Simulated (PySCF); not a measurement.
Isomers of C6H6F2, one GFN2-xTB conformer each. Single-point energies are computed at PBE0/pcSseg-1 (PySCF, gas phase, no added dispersion term), electronic only.

Question: Rank them by PBE0/pcSseg-1 energy, lowest first (kJ/mol).
A. `FC1=C[C@@H](F)C=CC1`
B. `[F:1][C:2]1=[CH:3][CH2:4][CH:5]=[CH:6][C@@H:7]1[F:8]` with C2–C3–C4–C5 -11°, C3–C4–C5–C6 11°, C5–C6–C7–F8 104°, F1–C2–C7–C6 -164°
C. `[CH2:1]=[CH:2]/[CH:3]=[C:4](/[F:5])[C:6](=[CH2:7])[F:8]` with C1–C2–C3–C4 180°, C3–C4–C6–C7 180°
D. `[CH2:1]=[C:2]([F:3])/[CH:4]=[CH:5]\[CH:6]=[CH:7]/[F:8]` with C1–C2–C4–C5 180°, C4–C5–C6–C7 180°
E. `[F:1][C@H:2]1[CH:3]=[CH:4][C@H:5]([F:6])[CH:7]=[CH:8]1` with F1–C2–C3–C4 103°, C3–C4–C5–F6 142°, C4–C5–C7–C8 -19°, F1–C2–C8–C7 -103°
F. `[F:1][CH:2]([F:3])[CH:4]1[CH:5]=[CH:6][CH:7]=[CH:8]1` with F1–C2–C4–C5 -64°
G. `CC(C)=C1C(F)=C1F`

Answer: F (0.0), A (11.4), B (23.4), E (39.6), D (87.9), C (97.9), G (293.9).

As drawn, the lowest has two fluorines on one carbon, which the highest lacks; the highest has a three-membered ring, which the lowest lacks. Neighbours about 10 kJ/mol apart or less (C=C(F)/C=C\C=C/F and C=C/C=C(/F)C(=C)F) can change places with a better method, another conformer or zero-point energy. GFN2-xTB itself gives, in the same order: 5.8, 0.0, 10.1, 26.5, 108.4, 112.2, 245.6. GFN2-xTB puts FC1=C[C@@H](F)C=CC1 lowest instead; measured from each level's own lowest isomer, the values differ by up to 48.3 kJ/mol (CC(C)=C1C(F)=C1F: 245.6 against 293.9).

Q: Which frontier levels, dipoles and rotational constants go with these structures?

A: 
```json
{"SMILES": "FC(F)C1C=CC=C1", "HOMO (eV, PBE0/pcSseg-1)": "-6.88", "LUMO (eV)": "-1.07", "dipole (D)": "2.05", "A, B, C (MHz)": "4411, 1534, 1200"}
{"SMILES": "FC1=C[C@@H](F)C=CC1", "HOMO (eV, PBE0/pcSseg-1)": "-7.58", "LUMO (eV)": "-0.16", "dipole (D)": "2.47", "A, B, C (MHz)": "3371, 1722, 1198"}
{"SMILES": "FC1=CCC=C[C@@H]1F", "HOMO (eV, PBE0/pcSseg-1)": "-7.57", "LUMO (eV)": "-0.40", "dipole (D)": "3.13", "A, B, C (MHz)": "2838, 2146, 1384"}
{"SMILES": "F[C@H]1C=C[C@H](F)C=C1", "HOMO (eV, PBE0/pcSseg-1)": "-8.02", "LUMO (eV)": "-0.94", "dipole (D)": "0.80", "A, B, C (MHz)": "4383, 1507, 1243"}
{"SMILES": "C=C(F)/C=C\\C=C/F", "HOMO (eV, PBE0/pcSseg-1)": "-6.45", "LUMO (eV)": "-1.64", "dipole (D)": "0.55", "A, B, C (MHz)": "6674, 886.8, 782.8"}
{"SMILES": "C=C/C=C(/F)C(=C)F", "HOMO (eV, PBE0/pcSseg-1)": "-6.60", "LUMO (eV)": "-1.76", "dipole (D)": "0.26", "A, B, C (MHz)": "3486, 1382, 989.7"}
{"SMILES": "CC(C)=C1C(F)=C1F", "HOMO (eV, PBE0/pcSseg-1)": "-5.89", "LUMO (eV)": "0.35", "dipole (D)": "0.40", "A, B, C (MHz)": "2669, 1439, 945.7"}
```

Cost: 7 timed runs behind this (PBE0/pcSseg-1 NMR shielding; inputs of 14 atoms) needed 19 to 64 s of wall time each (median 28 s), on one thread of various Arm Neoverse and Intel Xeon processors (where recorded). Some hosts were shared with other jobs, which can slow a run.
